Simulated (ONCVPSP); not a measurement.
## krypton (Kr): ONCV pseudisation with PBE, scalar-relativistic reference atom.

Kr, optimised norm-conserving Vanderbilt (ONCV), made with ONCVPSP 4.0.1 (PBE, scalar-relativistic). Core [Ar], reference 3d10 4s2 4p6. Waves: 4s: rc 1.45 bohr, ncon 4, nbas 6, qcut 3.6 1/bohr, 2 projectors, debl 0.8 Ha; 4p: rc 1.75 bohr, ncon 4, nbas 8, qcut 3.8 1/bohr, 2 projectors, debl 1.5 Ha; 3d: rc 0.85 bohr, ncon 4, nbas 9, qcut 20.1 1/bohr, 2 projectors, debl 2.8 Ha. Local part: polynomial inside 0.70 bohr (lpopt 5, dvloc0 3 Ha). Core correction: Teter function, parameters optimised by the program.

All-electron outer shells of the reference configuration (PBE, scalar-relativistic, ld1.x):

| shell | level (eV) | outermost node (bohr) | outermost maximum (bohr) |
| --- | --- | --- | --- |
| 3s | -263.97 | 0.22 | 0.47 |
| 3p | -195.19 | 0.20 | 0.46 |
| 3d | -81.40 | – | 0.41 |
| 4s | -23.05 | 0.64 | 1.34 |
| 4p | -9.25 | 0.67 | 1.55 |

(1) Does the generator finish with these settings?

Answers

(1) No. ONCVPSP 4.0.1 stopped with "test_data: must have ncon+3 <= nbas <= ncon+5, l= 0": the input breaks a rule of the program on the basis size: nbas must lie between ncon + 3 and ncon + 5.

The ONCVPSP run behind this lasted 0.01 s of wall time on one thread (processor not recorded).
